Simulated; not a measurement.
Input (PBE0/def2-TZVPD):

Input:
```yaml
crystal:
  periodic: [false, false, false]
  atoms:
    - {symbol: Zn, position_ang: [0.00000000, 0.00000000, 0.00000000]}
    - {symbol: H, position_ang: [-0.00000000, -0.00000000, -1.54404455]}
    - {symbol: H, position_ang: [0.00000000, 0.00000000, 1.54404455]}
basis:
  gaussian:
    orbitals: def2-TZVPD
hamiltonian:
  xc: {name: PBE0}
magnetization: {spin_polarized: true, initial_magnetization: 2}
```

End of the output:

```
integrals: 0.02 GiB planned
639 factors; their error is unknown
mean field: 0.22 GiB planned
mean field evaluation 1: about -48438.2497 eV, gradient 2.2e1 eV
mean field evaluation 2: about -48436.6121 eV, gradient 4.4e1 eV
mean field evaluation 4: about -48439.0185 eV, gradient 4.2e-1 eV
mean field evaluation 8: about -48439.1188 eV, gradient 1.5e-3 eV
mean field evaluation 16: about -48439.0475 eV, gradient 2.3e0 eV
mean field evaluation 32: about -48439.1188 eV, gradient 3.0e-6 eV
mean field -48439.11882762 eV, -1780.1047837010 hartree, gradient 3.0e-6 eV, S^2 2.015696; 3 other end points of the search recorded, 0 dependent functions left out
reference -48439.11887081 eV, -1780.1047852882 hartree; 17, 15 occupied and 52, 54 virtual orbitals, 639 factors
Total energy: -48439.11887081 eV, -1780.1047852882 hartree
```

This state (charge 0, triplet) is run at the relaxed geometry of the species with charge 0 and multiplicity 1, and is a spin state other than that species' own.
